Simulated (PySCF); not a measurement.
A geometry optimisation, step by step.

Compound: Zr(NCS)Cl3, CCl3NSZr (singlet state).
Bonds: Zr1–N2, Zr1–Cl5, Zr1–Cl6, Zr1–Cl7, N2–C3, C3–S4.

Computed by this run: PBE0-D3(BJ)/def2-SVP geometry optimisation, gas phase, def2 core potentials past Kr in PySCF 2.14.0; density fitting, grid level 1; the optimiser is geomeTRIC in internal coordinates, started from a GFN2-xTB structure with every atom displaced at random (about 0.03 Å). 14 of its 18 geometries are shown. The frame can shift and turn from step to step; on so coarse a grid that alone can change the energy by a few meV, and forces under 0.02 eV/Å are noise.

Step 0: E = -52182.2244 eV, largest atomic force 3.414 eV/Å
```
atom  x, y, z in Å  |  force x, y, z in eV/Å
Zr1     0.066   -0.077   -0.989   -1.579   2.130  -0.426
N2     -0.012   -0.008    1.000   -0.278  -0.122  -1.742
C3     -0.060   -0.002    2.180    0.727   0.049   3.335
S4      0.095    0.011    3.751   -0.432  -0.006  -0.402
Cl5     2.026   -0.021   -2.029    2.204   0.011  -0.695
Cl6    -1.034    1.768   -2.004    0.263  -0.402   0.480
Cl7    -0.989   -1.772   -1.977   -0.903  -1.659  -0.550
```

Step 1: E = -52182.6099 eV, largest atomic force 0.909 eV/Å
```
atom  x, y, z in Å  |  force x, y, z in eV/Å
Zr1     0.044   -0.030   -1.060    0.050  -0.118   0.103
N2     -0.008    0.015    1.010   -0.115  -0.062  -0.900
C3     -0.042    0.008    2.217    0.306   0.015   0.182
S4      0.002    0.000    3.786   -0.165   0.002  -0.155
Cl5     2.178   -0.007   -2.040   -0.253  -0.018   0.396
Cl6    -1.041    1.798   -1.996    0.033  -0.030   0.139
Cl7    -1.039   -1.886   -1.986    0.143   0.211   0.234
```

Step 3: E = -52182.6993 eV, largest atomic force 0.335 eV/Å
```
atom  x, y, z in Å  |  force x, y, z in eV/Å
Zr1     0.039   -0.023   -1.094   -0.028   0.064  -0.248
N2     -0.038    0.006    0.913   -0.002  -0.026   0.334
C3     -0.059    0.002    2.124   -0.040   0.018  -0.222
S4     -0.096    0.000    3.686    0.012   0.000   0.097
Cl5     2.261   -0.021   -1.769    0.058   0.000   0.002
Cl6    -1.015    1.855   -1.981    0.019  -0.018   0.026
Cl7    -1.000   -1.922   -1.948   -0.018  -0.038   0.011
```

Step 4: E = -52182.7017 eV, largest atomic force 0.124 eV/Å
```
atom  x, y, z in Å  |  force x, y, z in eV/Å
Zr1     0.042   -0.023   -1.103    0.002   0.011  -0.012
N2     -0.044    0.005    0.913   -0.002  -0.021   0.087
C3     -0.067    0.003    2.123   -0.029   0.015  -0.119
S4     -0.104    0.004    3.686    0.006   0.001   0.050
Cl5     2.271   -0.021   -1.757    0.038   0.002  -0.007
Cl6    -1.009    1.857   -1.983   -0.003   0.016  -0.002
Cl7    -0.997   -1.926   -1.948   -0.011  -0.024   0.003
```

Step 5: E = -52182.7028 eV, largest atomic force 0.040 eV/Å
```
atom  x, y, z in Å  |  force x, y, z in eV/Å
Zr1     0.047   -0.024   -1.107    0.010   0.003   0.028
N2     -0.050    0.003    0.911   -0.006  -0.015  -0.036
C3     -0.079    0.006    2.120   -0.013   0.012   0.019
S4     -0.116    0.010    3.684   -0.003   0.003  -0.012
Cl5     2.283   -0.023   -1.745    0.004   0.001  -0.003
Cl6    -1.001    1.858   -1.986    0.006  -0.004   0.000
Cl7    -0.992   -1.932   -1.945    0.002   0.000   0.004
```

Step 7: E = -52182.7046 eV, largest atomic force 0.158 eV/Å
```
atom  x, y, z in Å  |  force x, y, z in eV/Å
Zr1     0.085   -0.040   -1.114    0.011  -0.025   0.055
N2     -0.080   -0.002    0.898   -0.003   0.012  -0.131
C3     -0.144    0.028    2.104    0.027   0.002   0.155
S4     -0.215    0.065    3.669   -0.026   0.007  -0.062
Cl5     2.344   -0.036   -1.687   -0.034  -0.003   0.009
Cl6    -0.947    1.844   -2.007    0.004  -0.021  -0.014
Cl7    -0.951   -1.961   -1.932    0.021   0.028  -0.013
```

Step 8: E = -52182.6988 eV, largest atomic force 0.327 eV/Å
```
atom  x, y, z in Å  |  force x, y, z in eV/Å
Zr1     0.196   -0.092   -1.118    0.001  -0.074   0.087
N2     -0.159   -0.013    0.864    0.037   0.062  -0.225
C3     -0.327    0.099    2.054    0.077  -0.007   0.318
S4     -0.511    0.234    3.605   -0.052   0.010  -0.125
Cl5     2.505   -0.077   -1.501   -0.129  -0.011   0.042
Cl6    -0.788    1.786   -2.073   -0.006  -0.048  -0.036
Cl7    -0.825   -2.039   -1.900    0.073   0.068  -0.060
```

Step 9: E = -52182.7038 eV, largest atomic force 0.214 eV/Å
```
atom  x, y, z in Å  |  force x, y, z in eV/Å
Zr1     0.141   -0.067   -1.116    0.003  -0.046   0.057
N2     -0.119   -0.007    0.883    0.010   0.039  -0.152
C3     -0.236    0.064    2.083    0.052  -0.005   0.208
S4     -0.365    0.151    3.642   -0.041   0.010  -0.083
Cl5     2.426   -0.058   -1.598   -0.065  -0.007   0.031
Cl6    -0.867    1.814   -2.043   -0.001  -0.035  -0.025
Cl7    -0.887   -2.000   -1.919    0.042   0.045  -0.036
```

Step 10: E = -52182.7031 eV, largest atomic force 0.175 eV/Å
```
atom  x, y, z in Å  |  force x, y, z in eV/Å
Zr1     0.172   -0.083   -1.113   -0.003  -0.050   0.025
N2     -0.140   -0.010    0.875    0.015   0.052  -0.091
C3     -0.286    0.086    2.071    0.060  -0.012   0.163
S4     -0.451    0.204    3.623   -0.044   0.011  -0.063
Cl5     2.468   -0.070   -1.545   -0.069  -0.009   0.039
Cl6    -0.823    1.791   -2.064   -0.008  -0.034  -0.025
Cl7    -0.848   -2.021   -1.917    0.049   0.043  -0.048
```

Step 12: E = -52182.7051 eV, largest atomic force 0.090 eV/Å
```
atom  x, y, z in Å  |  force x, y, z in eV/Å
Zr1     0.169   -0.086   -1.109   -0.008  -0.028   0.001
N2     -0.138   -0.009    0.880    0.002   0.046   0.077
C3     -0.281    0.088    2.077    0.044  -0.022  -0.063
S4     -0.452    0.210    3.627   -0.034   0.011   0.014
Cl5     2.462   -0.073   -1.538   -0.026  -0.007   0.030
Cl6    -0.825    1.784   -2.068   -0.011  -0.023  -0.017
Cl7    -0.842   -2.015   -1.937    0.033   0.023  -0.042
```

Step 13: E = -52182.7056 eV, largest atomic force 0.057 eV/Å
```
atom  x, y, z in Å  |  force x, y, z in eV/Å
Zr1     0.166   -0.087   -1.108   -0.005  -0.021   0.003
N2     -0.138   -0.009    0.882    0.005   0.035   0.045
C3     -0.279    0.089    2.079    0.029  -0.016  -0.033
S4     -0.450    0.213    3.629   -0.029   0.008   0.009
Cl5     2.460   -0.076   -1.532   -0.018  -0.006   0.026
Cl6    -0.827    1.781   -2.069   -0.010  -0.021  -0.014
Cl7    -0.840   -2.013   -1.948    0.028   0.021  -0.035
```

Step 14: E = -52182.7058 eV, largest atomic force 0.040 eV/Å
```
atom  x, y, z in Å  |  force x, y, z in eV/Å
Zr1     0.164   -0.089   -1.107   -0.002  -0.014   0.004
N2     -0.139   -0.009    0.884    0.005   0.025   0.022
C3     -0.277    0.090    2.081    0.017  -0.010  -0.010
S4     -0.447    0.216    3.631   -0.024   0.004   0.002
Cl5     2.458   -0.078   -1.526   -0.011  -0.005   0.022
Cl6    -0.829    1.778   -2.071   -0.008  -0.017  -0.011
Cl7    -0.838   -2.011   -1.960    0.023   0.018  -0.028
```

Step 16: E = -52182.7057 eV, largest atomic force 0.026 eV/Å
```
atom  x, y, z in Å  |  force x, y, z in eV/Å
Zr1     0.161   -0.090   -1.105    0.003  -0.005   0.004
N2     -0.139   -0.009    0.886    0.002   0.012   0.004
C3     -0.274    0.091    2.083    0.004  -0.005   0.002
S4     -0.443    0.220    3.634   -0.019   0.000  -0.002
Cl5     2.455   -0.082   -1.517   -0.002  -0.002   0.017
Cl6    -0.834    1.774   -2.074   -0.004  -0.011  -0.007
Cl7    -0.835   -2.006   -1.976    0.015   0.012  -0.018
```

Step 17: E = -52182.7057 eV, largest atomic force 0.023 eV/Å
```
atom  x, y, z in Å  |  force x, y, z in eV/Å
Zr1     0.161   -0.090   -1.105    0.004  -0.004   0.004
N2     -0.139   -0.008    0.887    0.002   0.010   0.005
C3     -0.274    0.091    2.084    0.003  -0.004  -0.001
S4     -0.442    0.220    3.634   -0.018  -0.001  -0.002
Cl5     2.455   -0.083   -1.515   -0.001  -0.002   0.016
Cl6    -0.835    1.773   -2.074   -0.003  -0.010  -0.007
Cl7    -0.834   -2.005   -1.979    0.014   0.011  -0.016
```

Q: Summarise the path.

A: The energy falls by 0.4813 eV from step 0 to step 17; nine tenths of that is first reached at step 2. It rises by more than 0.2 meV at steps 8 and 10. The largest force goes from 3.414 to 0.023 eV/Å. Among the bonds Zr1–Cl5 changes most, from 2.219 to 2.331 Å; the atoms move by 0.170 Å rms after alignment.

Q: Follow the three bonds and two angles with the largest change from start to end.

A: 
```tsv
step	E above end (eV)	largest force (eV/Å)	Zr1–Cl5 (Å)	Zr1–Cl7 (Å)	Zr1–Cl6 (Å)	N2–Zr1–Cl5 (°)	Cl5–Zr1–Cl6 (°)
0	0.4813	3.414	2.219	2.227	2.375	120.1	100.9
1	0.0957	0.909	2.348	2.340	2.322	116.1	104.4
2	0.0333	0.444	2.340	2.334	2.310	113.2	106.4
3	0.0063	0.335	2.322	2.326	2.329	109.1	108.8
4	0.0040	0.124	2.323	2.327	2.326	108.8	109.0
5	0.0028	0.040	2.325	2.328	2.327	108.7	109.2
6	0.0021	0.082	2.327	2.329	2.327	108.7	109.3
7	0.0011	0.158	2.330	2.331	2.327	108.9	109.5
8	0.0068	0.327	2.340	2.334	2.325	109.5	110.2
9	0.0019	0.214	2.335	2.332	2.326	109.3	109.8
10	0.0026	0.175	2.336	2.332	2.325	109.6	109.9
11	0.0012	0.077	2.334	2.331	2.325	109.5	109.8
12	0.0006	0.090	2.333	2.330	2.324	109.3	109.9
13	0.0001	0.057	2.333	2.330	2.324	109.2	109.9
14	-0.0001	0.040	2.332	2.329	2.324	109.0	110.0
15	-0.0002	0.031	2.331	2.329	2.324	108.8	110.1
16	-0.0001	0.026	2.331	2.329	2.324	108.7	110.2
17	0.0000	0.023	2.331	2.329	2.324	108.7	110.2
```

The cost below is that of the whole optimisation. Time: 2.9 min of wall time; peak memory 0.56 GiB. Hardware: one thread, AMD EPYC 7B13 (x86_64), shared host.
